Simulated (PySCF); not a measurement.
CH4Si, charge -1, doublet, geometry from GFN2-xTB (a state made from the parent by changing its charge; the spin is typed, not shown lowest); CCSD/3-21G run with PySCF.

Starting point, a job that works:

Here is a job for PySCF.
```python
from pyscf import gto, scf, cc

mol = gto.M(
    atom='''
C    -1.160545   -0.042206    0.361801
Si    0.557851    0.018464   -0.213228
H    -1.786896    0.805471    0.041220
H    -1.696400   -0.974873    0.123815
H     1.378116   -1.094263    0.379246
H     1.258529    1.258410    0.270099
''',
    basis='3-21g',
    charge=-1,
    spin=1,
    verbose=4,
)

mf = scf.UHF(mol)
mf.kernel()

mycc = cc.CCSD(mf)
mycc.kernel()
print('E(CCSD) = %.10f' % mycc.e_tot)
mf.analyze()
```

It converges to -327.44398 Eh.

Edit:
```diff
     atom='''
-C    -1.160545   -0.042206    0.361801
-Si    0.557851    0.018464   -0.213228
-H    -1.786896    0.805471    0.041220
-H    -1.696400   -0.974873    0.123815
-H     1.378116   -1.094263    0.379246
-H     1.258529    1.258410    0.270099
+C    -1.16054452   -0.04220617    0.36180095
+Si    0.55785126    0.01846367   -0.21322761
+H    -1.78689558    0.80547116    0.04122007
+H    -1.69639970   -0.97487258    0.12381524
+H     1.37811625   -1.09426282
+H     1.25852856    1.25840994    0.27009922
 ''',
```

Question: Predict the outcome of the edited job.

Answer: The z coordinate of atom 5 was lost. The program stops before any SCF cycle: `ValueError: Coordinates error in H     1.37811625   -1.09426282`.

Edit:
```diff
     charge=-1,
-    spin=1,
+    spin=2,
 )
```

Question: What happens when this is run?

Answer: spin was given the multiplicity 2S+1, but PySCF reads 2S. The program stops before any SCF cycle: `RuntimeError: Electron number 25 and spin 2 are not consistent`.

Edit:
```diff
 mf = scf.UHF(mol)
+mf.max_cycle = 2
 mf.kernel()
```

Question: What does the program do after this edit?

Answer: The correlated step ran on an unconverged SCF. The run doesn't converge: `SCF not converged.`.
